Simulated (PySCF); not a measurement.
These are B3LYP-D3(BJ)/def2-TZVP // r2SCAN-D4/def2-SVP (PySCF) values and carry that method's errors. All species are isolated molecules in the gas phase. B3LYP has the VWN-RPA correlation part, as in Gaussian. 

Reference species: [Hf(CH3)4] (neutral, multiplicity 1).

```yaml
coordination_number: 4
charge on the central atom (Mulliken): 1.42 e
mean_distance_from_the_central_atom_to_its_bonded_neighbours: 2.218 Å
HOMO–LUMO gap: 6.50 eV
```

Changed species: [Hf(CH3)3(Br)] (1 of 4 CH3 replaced by Br; the reference has 0 of 4 CH3 replaced by Br).

Task: Give the shifts of the coordination number, charge on the central atom (Mulliken), mean distance from the central atom to its bonded neighbours and HOMO–LUMO gap.

Result: the coordination number stays essentially unchanged; the charge on the central atom (Mulliken) falls by 0.05 e, to 1.37 e; the mean distance from the central atom to its bonded neighbours rises by 0.066 Å, to 2.284 Å; the HOMO–LUMO gap drops by 0.32 eV, to 6.18 eV.
